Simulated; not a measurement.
Consider the formal exchange of groups at a C–S bond: `C=C=C(S)I` + CH₄ → `C=C=C(C)I` + H₂S.

Isolated molecules relaxed with PBE0-D4/def2-TZVP; ΔE leaves out vibrations. CCSD(T)/CBS adds triple-zeta CCSD(T) − MP2 to the extrapolated MP2 energy (def2 sets, frozen cores). This one scheme is used for every species. DFT in def2-TZVPP. B3LYP here is the variant with VWN-RPA as its local correlation; programs differ in this. def2 core potentials past Kr. For I outer-core shells are correlated without core-valence functions, which leaves a few kJ/mol of doubt a bond. One conformer a species, not always the lowest.

```
             level  ΔE (kcal/mol)  difference from CCSD(T)/CBS
            PBE-D4           -2.2                          1.9
         r2SCAN-D4           -3.1                          1.0
           PBE0-D4           -3.5                          0.6
          B3LYP-D4           -2.9                          1.2
           ωB97X-V           -4.5                         -0.4
           ωB97M-V           -4.3                         -0.2
            B2PLYP           -3.5                          0.6
               PBE           -2.6                          1.5
            r2SCAN           -3.1                          1.0
              PBE0           -3.8                          0.3
             B3LYP           -3.7                          0.4
     HF/def2-TZVPP           -6.9                         -2.8
    MP2/def2-TZVPP           -3.4                          0.7
SCS-MP2/def2-TZVPP           -3.8                          0.3
   CCSD/def2-TZVPP           -5.5                         -1.4
CCSD(T)/def2-TZVPP           -4.7                         -0.6
     HF/def2-QZVPP           -6.9                         -2.8
    MP2/def2-QZVPP           -3.0                          1.1
SCS-MP2/def2-QZVPP           -3.6                          0.5
      HF/CBS(def2)           -6.9                         -2.8
     MP2/CBS(def2)           -2.7                          1.4
    CCSD/CBS(def2)           -4.9                         -0.8
       CCSD(T)/CBS           -4.1                            0
```

Largest T1 diagnostic among the species: 0.011.

From PBE to PBE0 (25 % exact exchange), in def2-TZVPP and without D4, ΔE moves by −1.3 kcal/mol. In def2-TZVPP, CCSD(T) changes the Hartree–Fock value by +2.2 kcal/mol (the triples alone add +0.8 kcal/mol) and MP2 changes it by +3.5 kcal/mol.

CCSD(T)/CBS has its own doubt, a few kJ/mol and more with outer-core shells, so smaller differences from it don't rank the levels.

Wall times of runs on species here (3 to 10 atoms): B97M-V/def2-TZVPP single point (3 runs), 0.55 to 9 s each on 2 to 4 threads; PBE0-D4/def2-TZVPP single point (4 runs), 0.25 to 3.1 s each on 2 to 4 threads; r2SCAN-D4/def2-TZVPP single point (4 runs), 0.45 to 5.5 s each on 2 to 4 threads; CCSD(T)/def2-QZVPP single point (2 runs), 4.8 to 8 s each on 2 threads; PBE0-D4/def2-TZVP relaxation (4 runs), 0.6 to 43 s each on 2 to 4 threads; CCSD(T)/def2-TZVPP single point (4 runs), 0.3 s to 4 min each on 2 to 4 threads. The processor was Arm Neoverse V1 (where recorded). Some hosts were shared with other jobs. The program was a development build.
